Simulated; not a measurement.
Cost and result for the atomization energy of C₂H₆AlNOSi, SMILES `C=N[SiH]1[CH2][Al]1[OH]` (12 atoms, 12 bonds).

| atom | x (Å) | y (Å) | z (Å) |
| --- | --- | --- | --- |
| C1 | 0.886 | 1.209 | -2.149 |
| N2 | 1.147 | 1.459 | -0.943 |
| Si3 | 0.253 | 0.867 | 0.426 |
| C4 | -1.245 | -0.326 | 0.256 |
| Al5 | -0.038 | -1.156 | 1.528 |
| O6 | 0.062 | -2.544 | 2.484 |
| H7 | 0.037 | 0.593 | -2.485 |
| H8 | 1.519 | 1.616 | -2.946 |
| H9 | -0.113 | 2.056 | 1.240 |
| H10 | -2.278 | 0.019 | 0.237 |
| H11 | -1.075 | -0.985 | -0.615 |
| H12 | 0.843 | -2.810 | 2.967 |

Total charge 0; spin multiplicity 1. The geometry is a stationary point of PBE0-D4/def2-TZVP. It is one conformer, not always the lowest. Program: an electronic-structure code. All runs use 4 threads of an Arm Neoverse V1 on a shared host. Times are those of one run each, without the atoms' runs, and a repeat can differ threefold. Electronic energies, without spin–orbit coupling; frozen cores. CCSD(T)/CBS adds CCSD(T) − MP2 in def2-TZVPP to the MP2 limit, and its time is that of the two runs behind it. T1 = 0.015. B3LYP takes the VWN-RPA correlation (the form of Gaussian; ORCA's B3LYP/G).

CCSD(T)/CBS is a level of theory with its own doubt, some kJ/mol a heavy atom from the limit and from the frozen cores, so smaller differences don't rank the functionals.

```csv
level,functions,wall time
PBE-D4/def2-TZVPP (with forces),292,3.4 s
PBE0-D4/def2-TZVPP,292,4.3 s
r2SCAN-D4/def2-TZVPP (with forces),292,6.5 s
B3LYP-D4/def2-TZVPP (with forces),292,6.5 s
B2PLYP/def2-TZVPP,292,8.5 s
ωB97X-V/def2-TZVPP,292,11 s
ωB97M-V/def2-TZVPP (with forces),292,17 s
MP2/def2-QZVPP,548,34 s
CCSD(T)/def2-TZVPP,292,4.7 min
CCSD(T)/CBS(def2),–,5.3 min
```

Q: What atomization energy does each give, and how far from CCSD(T)/CBS? (Estimate.)

A: the program gave:
```csv
level,atomization (kcal/mol),difference from CCSD(T)/CBS,per bond
PBE-D4/def2-TZVPP (with forces),1082.3,25.5,2.1
PBE0-D4/def2-TZVPP,1056.6,-0.2,0.0
r2SCAN-D4/def2-TZVPP (with forces),1060.4,3.6,0.3
B3LYP-D4/def2-TZVPP (with forces),1055.1,-1.7,-0.1
B2PLYP/def2-TZVPP,1044.1,-12.7,-1.1
ωB97X-V/def2-TZVPP,1059.8,3.0,0.2
ωB97M-V/def2-TZVPP (with forces),1059.4,2.6,0.2
MP2/def2-QZVPP,1066.4,9.6,0.8
CCSD(T)/def2-TZVPP,1024.3,-32.5,-2.7
CCSD(T)/CBS(def2),1056.8,0.0,0.0
```

From PBE to PBE0 (25 % exact exchange), in def2-TZVPP and without D4, the atomization energy moves by −24.8 kcal/mol: exact exchange takes away binding that semilocal exchange gives to molecules. The D4 term adds +10.4 kcal/mol with B3LYP and +5.5 kcal/mol with PBE0; it sums over pairs of atoms, weighted by their polarisabilities, and B3LYP, whose exchange is more repulsive, gets the larger term. In def2-TZVPP, CCSD(T) changes the Hartree–Fock value by +290.4 kcal/mol (the triples alone add +20.2 kcal/mol) and MP2 changes it by +313.1 kcal/mol; breaking electron pairs costs correlation energy, which Hartree–Fock lacks.
